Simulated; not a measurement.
These are the eigenvalues of the occupied orbitals of an atom or ion with whole-number occupations (eV). Calculated with a radial shooting solver on a logarithmic mesh with Libxc functionals: Dirac Kohn-Sham, LB94 model potential, spin-unpolarised, spherical densities, finite nucleus; Fermi nuclear charge, rms radius of each element as measured or else 0.836 A^(1/3) + 0.57 fm.

| orbital | eigenvalue |
|---|---|
| 1s1/2 | -142997.7 |
| 2s1/2 | -30709.21 |
| 2p1/2 | -29890.86 |
| 2p3/2 | -24289.28 |
| 3s1/2 | -10717.04 |
| 3p1/2 | -10343.13 |
| 3p3/2 | -8984.883 |
| 3d3/2 | -8408.632 |
| 3d5/2 | -8141.202 |
| 4s1/2 | -5184.310 |
| 4p1/2 | -5017.702 |
| 4p3/2 | -4548.609 |

Which element is it, and in what charge state? The configuration may be excited. Open shells, if any, fill j = l - 1/2 first.

Answer. Z = 99, einsteinium, charge +64: Es64+ in [Ar] 3d10 4s2 4p5. The list shows which subshells hold electrons but not how many an open one holds; the 1s level, -5255.1 hartree, gives Z - s = 102.5 by -(Z - s)^2/2, which with screening and relativity narrows Z to a few neighbours, and the depths of the outer levels then fix element, charge and occupations together.

Timing: the calculation behind this took 0.11 s of wall time on one thread (processor not recorded).
